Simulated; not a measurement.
PBE against CCSD(T) for [ZnH]+. Each level is taken at its own relaxed geometries (where no basis is named, def2-TZVP; correlated levels with the program's default frozen cores; DFT functionals carry a dispersion term only where D3 is named; B3LYP without a tag has the VWN-RPA local term).

The structure compared is the lowest at CCSD(T) among those that both levels reach and that pass the checks made (modes over 15 cm⁻¹, clear bonding, no singlet with degenerate open orbitals and, where defined, T1 under 0.022 for singlets or 0.03 for open shells and <S²> within 0.1 of the pure value). Its geometry at CCSD(T):

```xyz
2

Zn     0.5311     0.1245    -0.5424
H     -0.5311    -0.1245     0.5424
```
Charge +1, spin multiplicity 1.

| quantity | B3LYP/6-31G* | PBE | r2SCAN | B3LYP (VWN5) | PBE0 | CCSD(T) | PBE − CCSD(T) |
|---|---|---|---|---|---|---|---|
| mean Zn–H bond of the singlet (Å) | 1.508 | 1.541 | 1.521 | 1.538 | 1.535 | 1.539 | +0.002 |
| highest mode of the singlet (cm⁻¹) | 1933 | 1839 | 1926 | 1872 | 1903 | 1830 | +10 |

Singlets are unrestricted at B3LYP/6-31G*, PBE, r2SCAN, B3LYP (VWN5), PBE0, CCSD(T). CCSD(T) started from a stationary point reached with PBE0/def2-TZVP. Multiplicity 3 is left out (a loose contact at CCSD(T)). 

CCSD(T) is a level with limits of its own, so these are differences from it and not errors. Atoms up to krypton are treated without relativity. Differences are taken before rounding.
Like structures have the same bonds, angles within 12° and torsions within 30°; open shells and d-metal species must also agree within 0.045 Å and 12 % in the top mode, and such a diatomic may not be both longer by over 0.015 Å and stiffer by over 3 % at one level, to screen out the grossest mismatches of electronic state.
CCSD(T): Frozen core orbitals: 5, fewer than the noble-gas cores hold.
Bonds are judged by distance (1.2 times the sum of covalent radii, 1.32 for bridging hydrogen, 1.5 where pieces are held stiffly; atoms across a flat four-ring of two O, N, S or halogen bridges, and doubly bridged s-block atoms, are not joined).
